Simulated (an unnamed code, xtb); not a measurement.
Breaking the O3–H4 bond in CdFHO (SMILES [OH][Cd][F]) (multiplicity 1 held, fragments rigid). Energies count from the point at 0.964 Å.
Geometry at that point (charge 0, multiplicity 1):
```xyz
4

Cd     0.0086     0.0063    -0.0013
F      1.2551     0.9206    -1.1752
O     -1.3176    -0.9670     1.0769
H     -1.1661    -0.8520     2.0216
```

Restricted levels (R-, RO-) in cc, def2 and unpolarised 6-31G sets keep to the state of the molecule at rest. U- levels take the lowest unrestricted solution at each point, which mixes spins at long bonds. Levels need not reach the same state.

Frozen-core correlation.

Run with the unnamed code (Gaussian basis) for Hartree–Fock, density functionals and correlated methods; xtb for the GFN methods.  In def2 rows elements past Kr take small-core potentials, without spin–orbit coupling. The GFN methods have no spin term and hold the electronic entropy of 300 K.

Question: One of these levels gives 6.080 eV for the energy at R = 3.084 Å. Which?
A) U-MP2/def2-SVP
B) GFN2-xTB
C) R-CCSD(T)/def2-SVP

Answer: B, GFN2-xTB. The others give 5.157 (U-MP2/def2-SVP), 4.430 (R-CCSD(T)/def2-SVP). Restricted CCSD(T) breaks down at so long a bond (largest doubles amplitude 0.75) and here falls below U-CCSD(T), so its value reflects a failure of the method and is not the bond's true energy.

Doubts at one or more of the structures used: a spin-contaminated determinant (U-MP2/def2-SVP); other coupled-cluster roots lie near (R-CCSD(T)/def2-SVP); a restricted determinant that unrestricted orbitals would lower (R-CCSD(T)/def2-SVP).

The unnamed code is a first-principles code.
